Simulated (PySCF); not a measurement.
This PySCF input asks for the NMR shieldings of SMILES CC[Se]CC(N)=O, C₄H₉NOSe; the geometry comes from GFN2-xTB.

```python
import basis_set_exchange as bse
import numpy as np
from pyscf import gto, dft
from pyscf.prop import nmr

atoms = """
C    -2.711765    1.290024    0.147520
C    -1.631115    0.418086   -0.459066
Se   -0.092051    0.212796    0.764508
C     0.924037   -0.996159   -0.420306
C     2.214473   -1.483057    0.210384
N     2.988388   -0.504419    0.727437
O     2.534840   -2.647849    0.210625
H    -3.541213    1.386862   -0.550899
H    -3.084432    0.851074    1.071071
H    -2.326896    2.283720    0.370254
H    -2.002172   -0.589153   -0.658635
H    -1.243975    0.851264   -1.383820
H     1.145351   -0.443048   -1.337131
H     0.291304   -1.853841   -0.653304
H     2.682042    0.453287    0.760071
H     3.845586   -0.757780    1.189880
"""
names = dict.fromkeys(["C", "Se", "N", "O", "H"], "pcSseg-1")
basis = {el: gto.basis.parse(bse.get_basis(n, elements=[el], fmt="nwchem")) for el, n in names.items()}
mol = gto.M(atom=atoms, basis=basis, charge=0, verbose=0)
mf = dft.RKS(mol, xc="PBE0")
mf.grids.level = 2
mf.grids.alignment = dft.numint.BLKSIZE   # the property module wants whole blocks of grid points
mf.conv_tol = 1e-9
mf.kernel()

calc = nmr.RKS(mf)   # GIAO
C = mf.mo_coeff
Co = C[:, mf.mo_occ > 0]
resp = mf.gen_response(singlet=True, hermi=2)
def vind(x):   # induced exchange potential for any number of trial vectors
    d = np.einsum("pi,xij,qj->xpq", C, 2 * x.reshape(-1, C.shape[1], Co.shape[1]), Co, optimize=True)
    return np.einsum("xpq,pi,qj->xij", resp(d - d.transpose(0, 2, 1)), C, Co, optimize=True).ravel()
mo1, _ = nmr.rhf.solve_mo1(calc, with_cphf=vind)
sigma = calc.kernel(mo1)
for i, s in enumerate(sigma):   # ppm
    print("%2d %-2s %9.2f" % (i, mol.atom_pure_symbol(i), np.trace(s) / 3))
```

Question: What are the results?

Answer: 
```
 0 C     172.40
 1 C     153.05
 2 Se   1611.40
 3 C     148.76
 4 C      18.96
 5 N     151.29
 6 O    -102.82
 7 H      30.13
 8 H      30.34
 9 H      30.42
10 H      29.03
11 H      28.92
12 H      28.19
13 H      28.76
14 H      26.40
15 H      27.16
```

These numbers come from an equivalent density-fitted implementation of the same equations, which agrees with the script to about 0.01 ppm for H and up to a few tenths of a ppm for heavy atoms, so last digits may differ.

Relativistic effects, spin–orbit coupling among them, are left out; they matter for Se and for the light atoms bonded to it.

Size and cost of the density-fitted run: 188 basis functions, 28 s wall time on 1 thread of an Arm Neoverse V1, shared host; peak memory 0.85 GiB.
